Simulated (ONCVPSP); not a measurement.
**revPBE ONCV dataset for In (Z = 49), scalar-relativistic all-electron reference.**

indium (In), optimised norm-conserving Vanderbilt (ONCV), made with ONCVPSP 4.0.1 (revPBE, scalar-relativistic). Core [Kr] 4d10, reference 5s1 (charge +2). Waves: 5s: rc 1.95 bohr, ncon 4, nbas 8, qcut 3.4 1/bohr, 2 projectors, debl 1.4 Ha; p scattering state at 0.28 Ha: rc 1.70 bohr, ncon 4, nbas 8, qcut 5.7 1/bohr, 2 projectors, debl 1.9 Ha. Local part: polynomial inside 1.05 bohr (lpopt 5, dvloc0 1 Ha). Core correction: none.

All-electron outer shells of the reference configuration (revPBE, scalar-relativistic, ld1.x):

| shell | level (eV) | outermost node (bohr) | outermost maximum (bohr) |
| --- | --- | --- | --- |
| 4d | -36.47 | 0.40 | 0.94 |
| 5s | -23.49 | 1.02 | 2.03 |

Does this generation succeed?

No. ONCVPSP 4.0.1 stopped with "ERROR pspot: first pseudo wave function has node, program will stop": the optimised pseudo-wave of the first projector has a node, so the radial equation cannot be inverted for a potential. It happened in the s channel.

Time and hardware: the ONCVPSP run behind this lasted 0.32 s of wall time on one thread (processor not recorded).
